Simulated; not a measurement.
Isomers of C14H26MoN3O2P (singlet), relaxed with r2SCAN-D4/def2-SVP; total energies from the program at PBE0-D4/def2-TZVP.

```tsv
isomer	description	energy (Eh)
A	cis-MoCpMe(P(NMe2)3)(CO)2 (C14H26MoN3O2P)	-1272.73696
B	trans-MoCpMe(CO)2(P(NMe2)3) (C₁₄H₂₆MoN₃O₂P)	-1272.74234
```

In the def2 sets Mo takes a core potential; there is no spin–orbit coupling. Single mean-field runs in def2-TZVP are fitted with def2-universal-jkfit.

Q: Work out the relative energies (1 Eh = 2625.5 kJ/mol) and the Boltzmann populations at 298 K from electronic energies alone (R = 8.314 J/mol/K).

A: ΔE: A 14.1, B 0.0 kJ/mol. RT = 2.48 kJ/mol. Factors exp(−ΔE/RT): A 0.00339, B 1; sum 1.003. Populations: A 0.3 %, B 99.7 %. Zero-point energy, vibrational entropy and symmetry numbers are left out and can shift these; an error of 4 kJ/mol changes a ratio by a factor of 5.0. Over the other density-functional and correlated levels in def2 sets, the gap between B and A ranges from 9 to 16 kJ/mol.

Time and hardware: two timed runs behind this (PBE0-D4/def2-TZVP single point; inputs of 47 atoms) took 5 s of wall time each, on one NVIDIA H100 GPU, with 4 threads of AMD EPYC 7R13. The hosts and some GPUs were shared with other jobs. The program was a development build.
